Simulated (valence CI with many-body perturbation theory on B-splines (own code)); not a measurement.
Questions on Ac LXXVII

Level of theory: valence CI with perturbative core correlation (CI+MBPT): three valence electrons over a frozen Dirac-Fock core [Ne], radial functions for each j: 11 s, 11 p, 9 d, 7 f, 5 g, 2 h, 1 i, with the one-electron correlation potential Σ1, the two-electron term Σ2, the three-electron term Σ3, Breit, model QED; selected CI, second order for the rest (own B-spline code, finite nucleus).

The last digits are not significant, and no measured levels were compared; by estimate large intervals hold to a few tenths of a per cent, small ones and those within an open d or f shell to about a per cent.

Levels are named by their leading jj configuration (3d3/2^4 stands for four electrons in 3d with j = 3/2), which in mixed levels can hold well under half, so a name can repeat and another be missing.

Rates and lifetimes use the calculated energies. Strong lines usually hold to 10 to 20 %, long lifetimes can be off by a factor of two.

What is the ground level?

(3s^2 3p1/2) J=1/2, composition 100 % 3s2 3p 2P°, g = 0.636.

What are the static dipole polarisabilities of the lowest levels?

(3s^2 3p1/2) J=1/2 0.00103 bohr³, of which the core gives 1.87e-05.

How well does LS coupling describe the low levels?

Among the lowest 20 levels the leading LS term, summed over configurations, holds 59 % on average. For single configurations the figures are 56 % in LS and 93 % in jj coupling. Terms mix most in the J = 3/2 level at 1363.9 eV, where the leading one holds 34 %.

Where does the other parity begin?

At (3s 3p1/2^2) J=1/2, 229.1 eV.

What is the ionisation energy?

10666 eV; NIST lists 10660 ± 110 eV (theoretical).

Timing: the run behind this needed 65 s of wall time on one thread of Intel Xeon 6975P-C (Granite Rapids). The host was shared with other jobs, which can slow a run.
